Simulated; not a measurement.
The numbers below are computed, except where a source is named.
All-electron atom: Cn in [Rn] 5f14 6d10 7s2 (a chosen configuration; the ground configuration is not known). Code: a radial shooting solver on a logarithmic mesh with Libxc functionals. Model: scalar-relativistic Kohn-Sham, PBE, spin-polarised, spherical densities, finite nucleus; Fermi nuclear charge, rms radius 6.07 fm (estimated from 0.836 A^(1/3) + 0.57 fm).

X-ray form factor f0, the Fourier transform of the density (f0(0) = 112):

| sin(theta)/lambda (1/angstrom) | f0 (electrons) |
|---|---|
| 0.05 | 110.603 |
| 0.1 | 106.859 |
| 0.15 | 101.750 |
| 0.2 | 96.189 |
| 0.25 | 90.728 |
| 0.3 | 85.607 |
| 0.4 | 76.566 |
| 0.5 | 68.950 |
| 0.6 | 62.483 |
| 0.8 | 52.200 |
| 1 | 44.585 |
| 1.25 | 37.692 |
| 1.5 | 32.605 |
| 2 | 24.836 |

Cost: the calculation behind this took 0.39 s on one thread (processor not recorded).
